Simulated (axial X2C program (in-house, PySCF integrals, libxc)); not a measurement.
BeSg: from the spin-free to the two-component result

Computed with an in-house relativistic program for diatomic molecules. Spin-free means the one-electron spin-free X2C Hamiltonian; two-component (2c) means X2C with spin–orbit coupling and atomic mean-field two-electron Coulomb and Gaunt terms, so the difference of the two also holds small scalar two-electron terms. Basis: Sg dyall-cv3z [15s16p12d9f4g], Be dyall-cv3z [8s8p3d1f] (cores contracted in-house); Gaussian nuclei, density fitting, unrestricted open shells. Masses: Sg 269 u (mass number), Be 9.012 u.

Spin-free state: M_S = 3, Λ = 0 (beyond evenly filled blocks: 2 × σα, π+α, π-α, δ+α, δ-α); fragments Sg + Be.

```csv
level,Re (Å),ωe (cm⁻¹),μ (D)
PBE0,2.286,550.0,-1.72
PBEsol,2.284,556.3,-1.36
```

Dipoles are positive if Be is the positive end.

Two-component determinant lowest at the distance of the search:

Ω = 3 (⟨Sz⟩ = 2.84, ⟨Lz⟩ = 0.16 at PBE0); fragments Sg + Be.

```
 level  Re (Å)  ωe (cm⁻¹)  μ (D)
  PBE0   2.272      550.6  -1.54
PBEsol   2.270      555.8  -1.17
```

From the two tables, how do the constants change at the PBE0 level (2c against spin-free)?

At the PBE0 level Re decreases by 0.014 Å and ωe rises by 0.6 cm⁻¹.

Occupations by symmetry block were frozen at the best pattern of an incomplete PBE0 search. De is not given where an atomic determinant may have missed its ground term or J level, or where the truncated virtual space spoils (T). Density functionals use the spin component along the axis (collinear). PBE0 can misorder states that lie within some tenths of an eV, so this need not be the ground state of the molecule. The nearest other spin-free determinant of the search, M_S = 2, Λ = 0, lies 0.14 eV up at the distance of the search. The spin of this state cannot come from the lowest atoms; the curve heads to a higher limit, and no De is given. With several unpaired electrons one determinant need not be a pure state. Open-shell Ω = 0 determinants with evenly filled partner blocks cannot be reached by this program, so the Ω shown need not be the lowest component. At some level and bond length an empty orbital lies below a filled one.

Timing: 4 timed runs behind this (inputs of 2 atoms) took 5 to 20 s of wall time each, on one thread (processor not recorded).
